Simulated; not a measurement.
The numbers below are computed, except where a source is named.
Species: the indium ion In+. Configuration: [Kr] 4d10 5s1 6s1 (not the ground configuration). Code: a radial shooting solver on a logarithmic mesh with Libxc functionals. Model: scalar-relativistic Kohn-Sham, OLYP, spin-polarised, spherical densities, finite nucleus; open shells are filled with parallel spins first (spin-orbit coupling, left out, can overturn this in heavy ions); Fermi nuclear charge, rms radius 4.6156 fm.

Radial electron density D(r) = 4 pi r^2 rho(r):

```
   r/bohr * D(r) (the largest magnitude, 80.5, reaches the edge; | marks zero)
 0.005625 |               *
 0.007684 |                      *
   0.0105 |                               *
  0.01434 |                                      *
  0.01959 |                                          *
  0.02655 |                                         *
  0.03628 |                                     *
  0.04956 |                                      *
  0.06771 |                                               *
   0.0925 |                                                      *
   0.1254 |                                              *
   0.1713 |                                     *
    0.234 |                                          *
   0.3196 |                                        *
   0.4332 |                      *
   0.5918 |            *
   0.8085 |              *
    1.105 |          *
    1.509 |    *
    2.045 |*
    2.794 *
    3.817 *
    5.214 *
    7.124 *
    9.655 *
    13.19 *
```

D(r) has 5 maxima, at r = 0.0209, 0.0918, 0.272, 0.809, 5.43 bohr, and minima at 0.0409, 0.178, 0.592, 3.88 bohr, inside which lie 2.00, 11.21, 28.97, 47.05 electrons.

The run behind this took 0.42 s of wall time on one thread (processor not recorded).
